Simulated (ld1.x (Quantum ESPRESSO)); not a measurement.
## Pseudopotential generation for Cm: TM, PBE, scalar-relativistic.

Input for ld1.x (Quantum ESPRESSO) 7.5:

```
&input
   title='Cm', zed=96., rel=1, dft='PBE', iswitch=3,
   config='[Rn] 5f6.5 6d1.5 7s2 7p0',
   nld=4, rlderiv=3.75, eminld=-4.0, emaxld=5.0, deld=0.02
 /
 &inputp
   pseudotype=2, tm=.true., lloc=1,
   nlcc=.false.,
   file_pseudopw='Cm.UPF', file_wfcaegen='ae.wfc', file_wfcncgen='nc.wfc', file_beta='beta', file_chi='chi'
 /
4
7S  1  0   2.00   0.00  3.00  3.00  0.0
6D  3  2   1.50   0.00  3.45  3.45  0.0
5F  4  3   6.50   0.00  1.00  1.00  0.0
6P  2  1   6.00   0.00  1.90  1.90  0.0
 &test
   configts(1)='5f6.5 6p6 6d1.5 7s2 7p0'
 /
```

Command:

```bash
ld1.x < Cm.in > Cm.out
```

Resulting log (shortened: banner, matrices, multipoles, cross overlaps and the repeated all-electron block are left out):

```
Program LD1 v.7.5
     --------------------------- All-electron run ----------------------------

     Cm
     scalar relativistic calculation

     atomic number is 96.00
     dft =PBE   lsd =0 sic =0 latt =0  beta=0.20 tr2=1.0E-14
     Exchange-correlation= PBE
                           (   1   4   3   4   0   0   0)
     mesh =1295 r(mesh) = 100.54967 a.u. xmin = -7.00 dx = 0.01250
     1 Ry =  13.60569312 eV, c = 137.03599908

     n l     nl                  e(Ry)          e(Ha)          e(eV)
     1 0     1S 1( 2.00)     -9480.4632     -4740.2316   -128988.2729
     2 0     2S 1( 2.00)     -1802.3788      -901.1894    -24522.6132
     2 1     2P 1( 6.00)     -1471.9602      -735.9801    -20027.0382
     3 0     3S 1( 2.00)      -461.6378      -230.8189     -6280.9026
     3 1     3P 1( 6.00)      -370.9347      -185.4673     -5046.8232
     4 0     4S 1( 2.00)      -120.9076       -60.4538     -1645.0320
     4 1     4P 1( 6.00)       -91.3606       -45.6803     -1243.0244
     3 2     3D 1(10.00)      -297.8646      -148.9323     -4052.6545
     5 0     5S 1( 2.00)       -27.7056       -13.8528      -376.9541
     5 1     5P 1( 6.00)       -18.3791        -9.1896      -250.0609
     4 2     4D 1(10.00)       -63.5699       -31.7849      -864.9121
     6 0     6S 1( 2.00)        -4.2405        -2.1203       -57.6955
     5 2     5D 1(10.00)        -9.0759        -4.5379      -123.4836
     4 3     4F 1(14.00)       -34.7657       -17.3829      -473.0120
     6 1     6P 1( 6.00)        -1.9972        -0.9986       -27.1734
     5 3     5F 1( 6.50)        -0.6383        -0.3191        -8.6840
     6 2     6D 1( 1.50)        -0.1799        -0.0899        -2.4475
     7 0     7S 1( 2.00)        -0.3493        -0.1746        -4.7520
     7 1     7P 1( 0.00)        -0.0851        -0.0426        -1.1581

     final scf error:  4.8E-15 reached in  36 iterations

     Etot =  -62451.113018 Ry,  -31225.556509 Ha, -849690.678910 eV

     Ekin =   75031.929720 Ry,   37515.964860 Ha, 1020861.410200 eV
     Encl = -159510.419474 Ry,  -79755.209737 Ha,-2170249.817284 eV
     Eh   =   23047.085122 Ry,   11523.542561 Ha,  313571.567543 eV
     Exc  =   -1019.708386 Ry,    -509.854193 Ha,  -13873.839369 eV

     normalization and overlap integrals

     s(1S/1S) =  1.000000  <r> =   0.0128  <r2> =    0.0002  r(max) =   0.0075
     s(2S/2S) =  1.000000  <r> =   0.0536  <r2> =    0.0034  r(max) =   0.0450
     s(2P/2P) =  1.000000  <r> =   0.0506  <r2> =    0.0031  r(max) =   0.0392
     s(3S/3S) =  1.000000  <r> =   0.1385  <r2> =    0.0220  r(max) =   0.1285
     s(3P/3P) =  1.000000  <r> =   0.1439  <r2> =    0.0240  r(max) =   0.1318
     s(4S/4S) =  1.000000  <r> =   0.2986  <r2> =    0.1006  r(max) =   0.2860
     s(4P/4P) =  1.000000  <r> =   0.3237  <r2> =    0.1189  r(max) =   0.3082
     s(3D/3D) =  1.000000  <r> =   0.1312  <r2> =    0.0201  r(max) =   0.1079
     s(5S/5S) =  1.000000  <r> =   0.6127  <r2> =    0.4194  r(max) =   0.5831
     s(5P/5P) =  1.000000  <r> =   0.6920  <r2> =    0.5371  r(max) =   0.6526
     s(4D/4D) =  1.000000  <r> =   0.3351  <r2> =    0.1291  r(max) =   0.3082
     s(6S/6S) =  1.000000  <r> =   1.3366  <r2> =    1.9953  r(max) =   1.2345
     s(5D/5D) =  1.000000  <r> =   0.8032  <r2> =    0.7320  r(max) =   0.7303
     s(4F/4F) =  1.000000  <r> =   0.3275  <r2> =    0.1250  r(max) =   0.2653
     s(6P/6P) =  1.000000  <r> =   1.6658  <r2> =    3.1259  r(max) =   1.4706
     s(5F/5F) =  1.000000  <r> =   1.2031  <r2> =    1.7729  r(max) =   0.9145
     s(6D/6D) =  1.000000  <r> =   3.0282  <r2> =   11.1349  r(max) =   2.1938
     s(7S/7S) =  1.000000  <r> =   3.7460  <r2> =   15.9097  r(max) =   3.1920
     s(7P/7P) =  1.000000  <r> =   5.8385  <r2> =   39.4469  r(max) =   4.7028

     ------------------------ End of All-electron run ------------------------

     --------------------- Generating NC pseudopotential ---------------------

      Generating local pot.: lloc=1, matching radius rcloc =   1.9000

      Wfc   7S  rcut= 3.036  Using Troullier-Martins method

      Wfc   6D  rcut= 3.441  Using Troullier-Martins method

      Wfc   5F  rcut= 1.011  Using Troullier-Martins method

     ------------------- End of pseudopotential generation -------------------

     Computing logarithmic derivative in   3.73191

       Warning: n=3, l=1 expected 1 nodes, found 0
       Setting wfc to zero for this iteration
       (This warning will only be printed once per wavefunction)

     Computing logarithmic derivative in   3.73191
     Computing the partial wave expansion
     R is outside the sphere for l=    0 j= 0.00
       no projector for channel:   1
     R is outside the sphere for l=    2 j= 0.00
     R is outside the sphere for l=    3 j= 0.00

     ---------------------- Testing the pseudopotential ----------------------

     Cm
     scalar relativistic calculation

     atomic number is 96.00   valence charge is 16.00
     dft =PBE   lsd =0 sic =0 latt =0  beta=0.20 tr2=1.0E-14
     mesh =1295 r(mesh) = 100.54967 xmin = -7.00 dx = 0.01250

     n l     nl             e AE (Ry)        e PS (Ry)    De AE-PS (Ry)
     4 3     5F   1( 6.50)       -0.63826       -0.63799       -0.00028
     2 1     6P   1( 6.00)       -1.99721       -1.99722        0.00001
     3 2     6D   1( 1.50)       -0.17989       -0.17989        0.00000
     1 0     7S   1( 2.00)       -0.34927       -0.34927        0.00000
     3 1     7P   1( 0.00)       -0.08512       -0.08512        0.00000

     eps = 8.1E-15  iter = 46

     Etot =  -62451.113018 Ry,  -31225.556509 Ha, -849690.678910 eV
     Etotps =  -142.618347 Ry,     -71.309174 Ha,   -1940.421467 eV

     Ekin =     117.526760 Ry,      58.763380 Ha,    1599.033034 eV
     Encl =    -294.159396 Ry,    -147.079698 Ha,   -4002.242464 eV
     Ehrt =     130.395438 Ry,      65.197719 Ha,    1774.120308 eV
     Ecxc =     -16.178371 Ry,      -8.089185 Ha,    -220.117945 eV
     Epseu=     -80.202779 Ry,     -40.101390 Ha,   -1091.214399 eV

     ---------------------- End of pseudopotential test ----------------------
```

Generation and configuration tests took about 4.3 s on one core of a shared server CPU.

Transferability test of the new file with ld1.x, input:

```
&input
   title='Cm', zed=96., rel=1, dft='PBE', iswitch=2,
   config='[Rn] 5f6.5 6d1.5 7s2 7p0'
 /
 &test
   file_pseudo='Cm.UPF', nconf=8,
   configts(1)='5f6.5 6p6 6d1.5 7s2 7p0',
   configts(2)='5f7 6p6 6d1 7s2 7p0',
   configts(3)='5f7 6p6 6d1 7s1 7p0',
   configts(4)='5f7 6p6 6d1 7s0 7p0',
   configts(5)='5f7 6p6 6d0 7s2 7p1',
   configts(6)='5f7 6p6 6d1 7s1 7p1',
   configts(7)='5f8 6p6 6d1 7s0 7p0',
   configts(8)='5f8 6p6 6d0 7s1 7p0'
 /
```

```bash
ld1.x < Cm.test.in > Cm.test.out
```

Pseudopotential blocks of its output, shortened (energy terms left out; the distinct warnings before each block abridged to one line each):

```
     Warning: n=3, l=1 expected 1 nodes, found 0
     ---------------------- Testing the pseudopotential ----------------------

     n l     nl             e AE (Ry)        e PS (Ry)    De AE-PS (Ry)
     4 3     5F   1( 6.50)       -0.63826       -0.63799       -0.00028
     2 1     6P   1( 6.00)       -1.99721       -1.99722        0.00001
     3 2     6D   1( 1.50)       -0.17989       -0.17989        0.00000
     1 0     7S   1( 2.00)       -0.34927       -0.34927        0.00000
     3 1     7P   1( 0.00)       -0.08512       -0.08512        0.00000

     eps = 6.8E-15  iter = 47

     Etot =  -62451.113018 Ry,  -31225.556509 Ha, -849690.678911 eV
     Etotps =  -142.618347 Ry,     -71.309174 Ha,   -1940.421467 eV

     ---------------------- End of pseudopotential test ----------------------

          Warning: convergence not achieved
     ---------------------- Testing the pseudopotential ----------------------

     n l     nl             e AE (Ry)        e PS (Ry)    De AE-PS (Ry)
     4 3     5F   1( 7.00)       -0.49976       -0.49322       -0.00653  !
     2 1     6P   1( 6.00)       -1.90726       -1.90747        0.00021
     3 2     6D   1( 1.00)       -0.14747       -0.14797        0.00049
     1 0     7S   1( 2.00)       -0.33269       -0.33574        0.00305
     3 1     7P   1( 0.00)       -0.08176       -0.08176        0.00000

     eps = 9.1E-11  iter =201

     Etot =  -62451.317564 Ry,  -31225.658782 Ha, -849693.461907 eV
     Etotps =  -142.819105 Ry,     -71.409552 Ha,   -1943.152911 eV
     dEtot_ae =      -0.204546 Ry
     dEtot_ps =      -0.200757 Ry,   Delta E=      -0.003789 Ry

     ---------------------- End of pseudopotential test ----------------------

          ---------------------- Testing the pseudopotential ----------------------

     n l     nl             e AE (Ry)        e PS (Ry)    De AE-PS (Ry)
     4 3     5F   1( 7.00)       -0.97118       -0.95696       -0.01422  !
     2 1     6P   1( 6.00)       -2.37968       -2.37608       -0.00360
     3 2     6D   1( 1.00)       -0.57550       -0.57551        0.00002
     1 0     7S   1( 1.00)       -0.72665       -0.73056        0.00391
     3 1     7P   1( 0.00)       -0.40269       -0.40269        0.00000

     eps = 8.4E-15  iter =125

     Etot =  -62450.792676 Ry,  -31225.396338 Ha, -849686.320443 eV
     Etotps =  -142.290351 Ry,     -71.145176 Ha,   -1935.958852 eV
     dEtot_ae =       0.320341 Ry
     dEtot_ps =       0.327996 Ry,   Delta E=      -0.007655 Ry

     ---------------------- End of pseudopotential test ----------------------

          ---------------------- Testing the pseudopotential ----------------------

     n l     nl             e AE (Ry)        e PS (Ry)    De AE-PS (Ry)
     4 3     5F   1( 7.00)       -1.51824       -1.49507       -0.02318  !
     2 1     6P   1( 6.00)       -2.92535       -2.91823       -0.00711  !
     3 2     6D   1( 1.00)       -1.06752       -1.06692       -0.00061
     1 0     7S   1( 0.00)       -1.16813       -1.17390        0.00577  !
     3 1     7P   1( 0.00)       -0.77348       -0.77348        0.00000

     eps = 9.6E-15  iter = 20

     Etot =  -62449.849555 Ry,  -31224.924777 Ha, -849673.488621 eV
     Etotps =  -141.342193 Ry,     -70.671097 Ha,   -1923.058505 eV
     dEtot_ae =       1.263463 Ry
     dEtot_ps =       1.276154 Ry,   Delta E=      -0.012691 Ry

     ---------------------- End of pseudopotential test ----------------------

          BEWARE! Errors in PS-KS equations
     Warning: n=3, l=2 expected 0 nodes, found 1
     ---------------------- Testing the pseudopotential ----------------------

     n l     nl             e AE (Ry)        e PS (Ry)    De AE-PS (Ry)
     4 3     5F   1( 7.00)       -0.69333       -1.05849        0.36516  !
     2 1     6P   1( 6.00)       -2.09690       -2.47015        0.37326  !
     3 2     6D   1( 0.00)       -0.27773       -0.27773        0.00000
     1 0     7S   1( 2.00)       -0.43213       -0.77400        0.34187  !
     3 1     7P   1( 1.00)       -0.14302       -0.14302        0.00000

     eps = 7.6E-15  iter = 43

     Etot =  -62451.218355 Ry,  -31225.609178 Ha, -849692.112097 eV
     Etotps =  -142.579880 Ry,     -71.289940 Ha,   -1939.898096 eV
     dEtot_ae =      -0.105337 Ry
     dEtot_ps =       0.038467 Ry,   Delta E=      -0.143804 Ry

     ---------------------- End of pseudopotential test ----------------------

          Warning: convergence not achieved
     ---------------------- Testing the pseudopotential ----------------------

     n l     nl             e AE (Ry)        e PS (Ry)    De AE-PS (Ry)
     4 3     5F   1( 7.00)       -0.61502       -0.95696        0.34194  !
     2 1     6P   1( 6.00)       -2.02314       -2.37608        0.35293  !
     3 2     6D   1( 1.00)       -0.23493       -0.57551        0.34058  !
     1 0     7S   1( 1.00)       -0.40347       -0.73056        0.32708  !
     3 1     7P   1( 1.00)       -0.13297       -0.13297        0.00000

     eps = 2.1E-11  iter =201

     Etot =  -62451.056844 Ry,  -31225.528422 Ha, -849689.914621 eV
     Etotps =  -142.423325 Ry,     -71.211663 Ha,   -1937.768059 eV
     dEtot_ae =       0.056174 Ry
     dEtot_ps =       0.195022 Ry,   Delta E=      -0.138848 Ry

     ---------------------- End of pseudopotential test ----------------------

          ---------------------- Testing the pseudopotential ----------------------

     n l     nl             e AE (Ry)        e PS (Ry)    De AE-PS (Ry)
     4 3     5F   1( 8.00)       -0.62172       -0.59669       -0.02504  !
     2 1     6P   1( 6.00)       -2.11412       -2.11234       -0.00178
     3 2     6D   1( 1.00)       -0.44176       -0.44552        0.00376
     1 0     7S   1( 0.00)       -0.63603       -0.65006        0.01402  !
     3 1     7P   1( 0.00)       -0.35347       -0.35347        0.00000

     eps = 7.7E-15  iter = 11

     Etot =  -62450.907260 Ry,  -31225.453630 Ha, -849687.879439 eV
     Etotps =  -142.371567 Ry,     -71.185784 Ha,   -1937.063854 eV
     dEtot_ae =       0.205757 Ry
     dEtot_ps =       0.246780 Ry,   Delta E=      -0.041023 Ry

     ---------------------- End of pseudopotential test ----------------------

          Warning: convergence not achieved
     ---------------------- Testing the pseudopotential ----------------------

     n l     nl             e AE (Ry)        e PS (Ry)    De AE-PS (Ry)
     4 3     5F   1( 8.00)       -0.69560       -0.67452       -0.02108  !
     2 1     6P   1( 6.00)       -2.18732       -2.18736        0.00004
     3 2     6D   1( 0.00)       -0.48807       -0.49111        0.00304
     1 0     7S   1( 1.00)       -0.67175       -0.68407        0.01232  !
     3 1     7P   1( 0.00)       -0.37457       -0.37457        0.00000

     eps = 6.6E-10  iter =201

     Etot =  -62451.096176 Ry,  -31225.548088 Ha, -849690.449768 eV
     Etotps =  -142.570504 Ry,     -71.285252 Ha,   -1939.770523 eV
     dEtot_ae =       0.016842 Ry
     dEtot_ps =       0.047843 Ry,   Delta E=      -0.031002 Ry

     ---------------------- End of pseudopotential test ----------------------
```
